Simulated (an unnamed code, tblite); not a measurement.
Cost and result up the ladder for InMe2(NH2) (C2H8InN) (12 atoms). Charge 0, multiplicity 1. Geometry: r2SCAN-D4/def2-SVP.

```csv
atom,x (Å),y (Å),z (Å)
In1,-0.010,0.020,0.056
C2,1.014,1.429,-1.228
H3,1.447,2.244,-0.629
H4,0.306,1.862,-1.952
H5,1.818,0.934,-1.793
C6,-0.812,-1.957,-0.312
H7,-1.480,-2.256,0.509
H8,0.011,-2.686,-0.377
H9,-1.371,-1.989,-1.259
N10,-0.265,0.677,1.964
H11,0.071,1.566,2.321
H12,-0.731,0.156,2.701
```

The unnamed code on 4 threads of Arm Neoverse V2 on a shared host; xTB runs through tblite. Times are rough, summed over both states, and most runs start from the orbitals of an earlier one. PBE0-D4/def2-TZVP serves as the yardstick here, not as an exact answer. The other state is a triplet.

In the def2 sets In takes a core potential; there is no spin–orbit coupling. The xTB rows come from tblite. HOMO above LUMO, or a gap near zero within one spin, warns that the state may not be the lowest or that an electron is smeared out.

xTB has no spin-polarisation term.

```
              level  functions  wall time
           GFN2-xTB         29          –
           GFN1-xTB         37          –
   PBE-D4/def2-TZVP        191      5.4 s
r2SCAN-D4/def2-TZVP        191       12 s
  PBE0-D4/def2-TZVP        191       12 s
```

(1) Estimate what each level gives for the vertical triplet (eV).

## Answers

(1) 
| level | vertical triplet (eV) | difference from PBE0-D4/def2-TZVP (eV) | remarks |
| --- | --- | --- | --- |
| GFN2-xTB | 3.97 | -0.60 | – |
| GFN1-xTB | 4.96 | 0.40 | – |
| PBE-D4/def2-TZVP | 4.41 | -0.16 | gap within one spin near zero (triplet) |
| r2SCAN-D4/def2-TZVP | 4.41 | -0.16 | gap within one spin near zero (triplet) |
| PBE0-D4/def2-TZVP | 4.57 | 0.00 | – |

Wall times with 12 atoms in the input: PBE-D4/def2-TZVP single point in the unnamed code (2 runs), 1.7 to 3.7 s each on 4 threads; r2SCAN-D4/def2-TZVP single point in the unnamed code (2 runs), 3.2 to 8.5 s each on 4 threads; PBE0-D4/def2-TZVP single point in the unnamed code (2 runs), 2.3 to 10 s each on 4 threads. They ran on Arm Neoverse V2. The times give a sense of scale, and aren't a controlled comparison. The machines were shared, and the unnamed code was a development build.
